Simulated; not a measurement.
Consider the redistribution: `C[CH](C)[AlH][SH]` + `CN(C)[Si]F` → `C[N](C)[AlH][SH]` + `CC(C)[Si]F`.

Program: an electronic-structure code. Geometries: PBE0-D4/def2-TZVP. ΔE: electronic, gas phase. CCSD(T)/CBS adds triple-zeta CCSD(T) − MP2 to the extrapolated MP2 energy (def2 sets, frozen cores). DFT in def2-TZVPP. One conformer a species, not always the lowest.

```
      level  ΔE (kJ/mol)
LDA (SPW92)         50.1
     B97M-V         43.5
        PBE         47.7
       BLYP         45.5
```

Task: What does CCSD(T)/CBS give? (Estimate.)

Result: the program gave: +41.8 kJ/mol. The listed levels differ from it by 8.3, 1.7, 5.9, 3.7 kJ/mol.

Largest T1 diagnostic among the species: 0.013.

From BLYP to BHLYP (50 % exact exchange), in def2-TZVPP and without D4, ΔE moves by −3.1 kJ/mol. Leaving LDA and LC-ωPBE aside and taking each functional with its dispersion term where it has one, the values, not all of them listed here, spread over 5.3 kJ/mol, from BHLYP-D4 to PBE-D4.

CCSD(T)/CBS has its own doubt, a few kJ/mol and more with outer-core shells, so smaller differences from it don't rank the levels.

Wall times of runs on species here: PBE0-D4/def2-TZVP vibrational analysis (3 runs), 71 s to 4.6 min each. They ran on 4 threads of various AMD EPYC and Arm Neoverse processors. Shared hosts; development build.
